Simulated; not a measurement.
```xyz
17

C     1.508   -1.374   -1.891
C     0.889   -0.277   -1.481
C     0.871    0.207   -0.064
N    -0.477    0.360    0.447
C    -1.195   -0.884    0.615
Si   -0.926    1.749    1.352
H     2.053   -2.006   -1.197
H     1.502   -1.677   -2.932
H     0.338    0.336   -2.190
H     1.368    1.183   -0.020
H     1.463   -0.479    0.562
H    -0.735   -1.536    1.373
H    -2.225   -0.686    0.921
H    -1.228   -1.444   -0.325
H    -0.520    1.729    2.792
H    -0.278    2.930    0.724
H    -2.408    1.869    1.316
```

The species carries charge 0 and has multiplicity 1.

Task: List the r2SCAN/def2-TZVPP orbital energies in eV (the Gaussian-basis code of the program). (Best estimate.)

Result: the program gave: Occupied: -1790.93, -385.10, -274.01, -273.65, -273.20, -272.97, -141.36, -96.22, -96.21, -96.19, -23.82, -20.44, -18.34, -16.45, -14.43, -13.72, -12.36, -11.58, -11.51, -10.71, -10.38, -9.53, -8.94, -8.68, -8.48, -8.40, -6.80, -5.43. Lowest empty: -0.77, 0.34, 1.09, 1.41, 1.69, 2.13, 2.23, 2.53.
